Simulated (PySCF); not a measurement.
Planning a geometry optimisation on `c1ccc[cH+]cc1`.

Method: PBE0-D3(BJ)/def2-SVP geometry optimisation, gas phase (PySCF 2.14.0). Work: geometry optimisation from a GFN2-xTB start, density fitting. A driver script takes a list of jobs; this job's settings line and coordinates (Å) are shown.

Input:
```
{"job": {"xc": "PBE0", "basis": "def2-SVP", "d3": "d3bj", "grid": 2, "kind": "geom"}, "charge": 1, "multiplicity": 1}
C     -1.344123     0.870555    -0.075723
C     -1.519501    -0.509041    -0.048486
C     -0.550571    -1.505237     0.013296
C      0.832850    -1.368127     0.061399
C      1.589121    -0.200704     0.064825
C      1.148645     1.117844     0.016989
C     -0.156611     1.594447    -0.047687
H     -2.253214     1.459119    -0.124015
H     -2.547153    -0.852759    -0.079397
H     -0.922939    -2.523188     0.025672
H      1.396083    -2.293335     0.104974
H      2.663616    -0.336380     0.111974
H      1.925679     1.873546     0.033378
H     -0.262560     2.672787    -0.079365
```

Hardware: one thread of an Arm Neoverse V1, shared host with 32 logical CPUs at a one-minute load of 13. PySCF's memory limit was set to 1600 MB.

Question: How large is the basis?

Answer: 133 functions.

Question: What wall time should be expected on this hardware?

Answer: About 20 s. The run took 3 energy-and-gradient evaluations and 19 SCF cycles, 6.7 s an evaluation on average.

Question: Estimate the peak memory.

Answer: About 0.72 GiB. Peak memory is the resident size of the whole Python process, interpreter and libraries included.

Other jobs ran on the host; a repeat could differ by tens of per cent or more.

The run converged: final energy -270.15658 Eh after 2 steps.
